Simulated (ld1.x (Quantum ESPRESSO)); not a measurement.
## Pseudopotential generation for protactinium: ultrasoft, PBE, fully relativistic.

ld1.x (Quantum ESPRESSO) 7.5 input, shortened:

```
&input
   title='Pa', zed=91., rel=2, dft='PBE', iswitch=3,
   config='[Rn] 5f2 6d1 7s2 7p0', rel_dist='average'
 /
 &inputp
   pseudotype=3, tm=.true., lloc=-2, rcloc=4.55,
   nlcc=.false.
 /
8
6S  1  0   2.00   0.00  2.50  2.75  0.0
7S  2  0   2.00   0.00  2.50  2.75  0.0
6P  2  1   6.00   0.00  3.50  3.85  0.0
7P  3  1   0.00   0.00  3.50  3.85  0.0
6D  3  2   1.00   0.00  4.00  4.70  0.0
6D  3  2   0.00   2.70  4.00  4.70  0.0
5F  4  3   2.00   0.00  1.55  1.90  0.0
5F  4  3   0.00   0.55  1.55  1.90  0.0
 &test
   configts(1)='5f2 6s2 6p6 6d1 7s2 7p0'
 /
```

Open shells are filled in proportion to 2j + 1 (rel_dist='average').

All-electron outer shells of the reference configuration (PBE, scalar-relativistic, ld1.x):

```
shell  level (eV)  outermost node (bohr)  outermost maximum (bohr)
   5p     -196.92                   0.41                      0.71
   5d      -93.11                   0.43                      0.82
   6s      -45.67                   0.80                      1.39
   6p      -22.40                   0.91                      1.65
   7s       -4.16                   1.79                      3.54
   6d       -2.37                   1.10                      2.46
   5f       -2.35                   0.45                      1.11
   7p       -1.16                   2.27                      5.02
```

(1) Does this generation succeed?

Answers

(1) No. ld1.x (Quantum ESPRESSO) 7.5 stopped with "chargeps: negative rho": the pseudo-density turned negative during the self-consistent test, most likely because a state had been found with a wrong node count and its wave set to zero before. Before that it printed "Warning: n=1, l=0 expected 0 nodes, found 1".

The calculation behind this lasted 1.3 s of wall time on one thread (processor not recorded).
